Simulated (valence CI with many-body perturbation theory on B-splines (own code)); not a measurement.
**Bh75+: electric-dipole lines**

Calculated by valence CI with perturbative core correlation (CI+MBPT): four valence electrons over a frozen Dirac-Fock core [Ar] 3d10, radial functions for each j: 11 s, 11 p, 9 d, 7 f, 5 g, 2 h, 1 i, with the one-electron correlation potential Σ1, the two-electron term Σ2, the three-electron term Σ3, Breit, model QED; selected CI, second order for the rest (own B-spline code, finite nucleus).

No measured spectrum was set against this ion. As an estimate, large intervals hold to a few tenths of a per cent, small ones and those within an open d or f shell to about a per cent.

Lines 101 to 150 of 268 in falling wavelength, among levels below 2152.2 eV, chosen from the strongest by gf and those to the six lowest levels. Wavelengths and rates use the calculated energies. Electric multipoles are in the length gauge, E1 and E2 with the static RPA response of the core. Weak lines are less certain than strong ones. Lines between different terms over intervals too small for the method are left out, as are lines whose strength nearly cancels. The highest levels of a list are the least certain.

Levels are named by their leading jj configuration (3d3/2^4 stands for four electrons in 3d with j = 3/2), which in mixed levels can hold well under half, so a name can repeat and another be missing. Letters in brackets count levels of one name in rising energy.

```tsv
λ vac (Å)	Upper	Lower	A (s⁻¹)	S (a.u.)
28.94	(4s 4p1/2 4p3/2 4d5/2) J=2 [c]	(4s 4p1/2 4p3/2^2) J=1 [a]	1.07e+12	6.42e-02
28.93	(4s 4p1/2 4p3/2 4d5/2) J=3 [d]	(4s 4p1/2 4p3/2^2) J=2 [b]	2.58e+12	2.16e-01
28.90	(4s 4p1/2 4p3/2 4d5/2) J=2 [d]	(4s 4p1/2 4p3/2^2) J=1 [b]	2.00e+12	1.19e-01
28.88	(4s^2 4p3/2^2) J=2	(4s^2 4p1/2 4d3/2) J=1	3.30e+11	1.96e-02
28.85	(4s 4p1/2 4p3/2 4d5/2) J=3 [b]	(4s 4p1/2^2 4f5/2) J=3	3.90e+11	3.24e-02
28.81	(4s 4p1/2 4p3/2 4d5/2) J=1 [b]	(4s 4p1/2 4p3/2^2) J=0	1.05e+12	3.70e-02
28.74	(4s 4p1/2 4p3/2 4d5/2) J=2 [d]	(4s 4p1/2 4p3/2^2) J=2 [b]	3.12e+11	1.83e-02
28.72	(4s 4p1/2 4p3/2 4d5/2) J=3 [a]	(4s 4p1/2 4p3/2^2) J=2 [a]	1.87e+12	1.53e-01
28.63	(4s 4p1/2 4p3/2 4d5/2) J=2 [d]	(4s 4p1/2 4p3/2^2) J=1 [a]	8.00e+11	4.64e-02
28.62	(4s^2 4p3/2 4d5/2) J=3	(4s^2 4p3/2^2) J=2	2.27e+12	1.84e-01
28.60	(4s 4p1/2 4p3/2 4d5/2) J=4 [c]	(4s 4p1/2 4p3/2^2) J=3	1.16e+12	1.20e-01
28.56	(4s 4p1/2 4p3/2 4d5/2) J=4 [b]	(4s 4p1/2^2 4f5/2) J=3	3.12e+11	3.22e-02
28.44	(4s 4p1/2 4p3/2 4d5/2) J=2 [b]	(4s 4p1/2^2 4f5/2) J=3	1.20e+11	6.83e-03
28.41	(4s 4p1/2^2 4f5/2) J=3	(4s 4p1/2^2 4d3/2) J=2	7.50e+11	5.94e-02
28.39	(4s 4p1/2^2 4f5/2) J=2	(4s 4p1/2^2 4d3/2) J=2	1.62e+11	9.15e-03
28.25	(4s 4p1/2 4p3/2 4d5/2) J=3 [b]	(4s 4p1/2 4p3/2^2) J=2 [a]	4.98e+11	3.88e-02
28.21	(4s 4p1/2^2 4d5/2) J=2	(4s 4p1/2^2 4p3/2) J=2	2.27e+11	1.26e-02
28.13	(4s 4p1/2 4p3/2 4d5/2) J=1 [a]	(4s 4p1/2 4p3/2^2) J=2 [a]	2.20e+11	7.25e-03
27.98	(4s^2 4p1/2 4f5/2) J=3	(4s^2 4p1/2 4d3/2) J=2	1.23e+12	9.30e-02
27.93	(4s 4p1/2^2 4f5/2) J=2	(4s 4p1/2^2 4d3/2) J=1	1.18e+12	6.35e-02
27.90	(4s 4p1/2 4p3/2 4d5/2) J=4 [c]	(4s 4p1/2^2 4f5/2) J=3	5.52e+11	5.33e-02
27.87	(4s^2 4p3/2 4d5/2) J=3	(4s^2 4p1/2 4f5/2) J=2	1.07e+12	8.00e-02
27.72	(4s 4p1/2 4p3/2^2) J=3	(4s 4p1/2^2 4d3/2) J=2	4.36e+11	3.21e-02
27.57	(4s 4p1/2 4p3/2 4d5/2) J=3 [d]	(4s 4p1/2 4p3/2^2) J=3	1.13e+11	8.17e-03
27.54	(4s 4p1/2 4p3/2 4d5/2) J=3 [c]	(4s 4p1/2 4p3/2^2) J=2 [a]	6.30e+11	4.55e-02
27.49	(4s^2 4p1/2 4f5/2) J=2	(4s^2 4p1/2 4d3/2) J=2	1.11e+11	5.69e-03
26.80	(4s^2 4p3/2^2) J=2	(4s^2 4p1/2 4d3/2) J=2	6.61e+10	3.14e-03
25.12	(4s^2 4p1/2 4f7/2) J=3	(4s^2 4p1/2 4d3/2) J=2	1.27e+07	6.96e-07
24.44	(4s^2 4p1/2 4f5/2) J=2	(4s 4p1/2^2 4p3/2) J=1	3.85e+10	1.39e-03
23.89	(4s^2 4p3/2^2) J=2	(4s 4p1/2^2 4p3/2) J=1	5.28e+10	1.78e-03
23.72	(4s^2 4p1/2 4f5/2) J=3	(4s 4p1/2^2 4p3/2) J=2	6.56e+08	3.03e-05
23.37	(4s^2 4p3/2^2) J=0	(4s 4p1/2^2 4p3/2) J=1	4.89e+09	3.08e-05
23.37	(4s^2 4p1/2 4f5/2) J=2	(4s 4p1/2^2 4p3/2) J=2	1.00e+09	3.15e-05
22.87	(4s^2 4p3/2^2) J=2	(4s 4p1/2^2 4p3/2) J=2	1.03e+09	3.04e-05
21.63	(4s^2 4p1/2 4f7/2) J=3	(4s 4p1/2^2 4p3/2) J=2	6.67e+08	2.33e-05
14.31	(4p1/2^2 4p3/2^2) J=2	(4s^2 4p1/2 4d3/2) J=2	4.66e+08	3.37e-06
13.77	(4s 4p1/2 4p3/2^2) J=2 [a]	(4s^2 4p1/2 4p3/2) J=2	1.39e+10	8.96e-05
13.75	(4s 4p1/2 4p3/2 4d5/2) J=2 [a]	(4s^2 4p1/2 4d5/2) J=2	2.45e+12	1.57e-02
13.73	(4s 4p1/2 4p3/2 4d3/2) J=1 [a]	(4s^2 4p1/2 4d3/2) J=2	1.90e+11	7.27e-04
13.71	(4s 4p1/2 4p3/2 4d3/2) J=2 [a]	(4s^2 4p1/2 4d3/2) J=2	6.72e+11	4.27e-03
13.67	(4s 4p1/2 4p3/2^2) J=2 [a]	(4s^2 4p1/2 4p3/2) J=1	4.25e+12	2.67e-02
13.64	(4s 4p1/2 4p3/2 4d3/2) J=3 [a]	(4s^2 4p1/2 4d3/2) J=2	3.53e+11	3.09e-03
13.63	(4s 4p1/2^2 4f5/2) J=3	(4s^2 4p1/2 4p3/2) J=2	1.11e+12	9.67e-03
13.63	(4s 4p1/2^2 4f5/2) J=2	(4s^2 4p1/2 4p3/2) J=2	4.18e+11	2.61e-03
13.54	(4s 4p1/2 4p3/2 4d5/2) J=3 [b]	(4s^2 4p1/2 4d5/2) J=3	2.76e+12	2.36e-02
13.53	(4s 4p1/2^2 4f5/2) J=2	(4s^2 4p1/2 4p3/2) J=1	9.43e+10	5.76e-04
13.48	(4s 4p1/2 4p3/2 4d5/2) J=4 [b]	(4s^2 4p1/2 4d5/2) J=3	2.51e+12	2.73e-02
13.47	(4s 4p1/2 4p3/2^2) J=3	(4s^2 4p1/2 4p3/2) J=2	2.54e+12	2.15e-02
13.45	(4s 4p1/2 4p3/2 4d5/2) J=2 [b]	(4s^2 4p1/2 4d5/2) J=3	2.73e+12	1.64e-02
13.44	(4p1/2^2 4p3/2^2) J=2	(4s 4p1/2^2 4p3/2) J=1	8.39e+12	5.03e-02
```

Timing: the calculation behind this took 5.2 min (wall time) on one thread of Intel Xeon Platinum 8488C (Sapphire Rapids). The host was shared with other jobs.
